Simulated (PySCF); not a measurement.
Positional isomers: propene hydroxy+silyl. All species are isolated molecules in the gas phase. One relaxed conformer stands for each flexible species; it need not be the lowest. Strings in code marks are SMILES.

The LUMO from two functionals at the same geometries (PBE0-D3(BJ)/def2-TZVP), both in PySCF: PBE-D3(BJ)/def2-TZVP and PBE0-D3(BJ)/def2-TZVP. 

```tsv
species	PBE0-D3(BJ)/def2-TZVP (eV)
`C=C([SiH3])CO` (Si–C–C–O torsion -45°, C–C–O–H torsion -59°)	-0.57
`C=C[C@H]([SiH3])O` (C–C–C–Si torsion 120°, Si–C–O–H torsion -66°)	0.00
`OC/C=C/[SiH3]` (H–O–C–C torsion 58°, O–C–C–C torsion -126°)	-0.62
`[SiH3]/C=C\CO` (H–O–C–C torsion 73°, O–C–C–C torsion 8°)	-0.54
```

Problem. What does PBE-D3(BJ)/def2-TZVP give for each?

Solution. 
- `C=C([SiH3])CO` (Si–C–C–O torsion -45°, C–C–O–H torsion -59°): -1.56
- `C=C[C@H]([SiH3])O` (C–C–C–Si torsion 120°, Si–C–O–H torsion -66°): -0.98
- `OC/C=C/[SiH3]` (H–O–C–C torsion 58°, O–C–C–C torsion -126°): -1.62
- `[SiH3]/C=C\CO` (H–O–C–C torsion 73°, O–C–C–C torsion 8°): -1.50
Over these rows, drawn at random from the members with no instability flagged (it was tested for open shells, ions and some series alone), PBE minus PBE0-D3(BJ): mean -0.98 eV, from -1.00 eV to -0.96 eV.
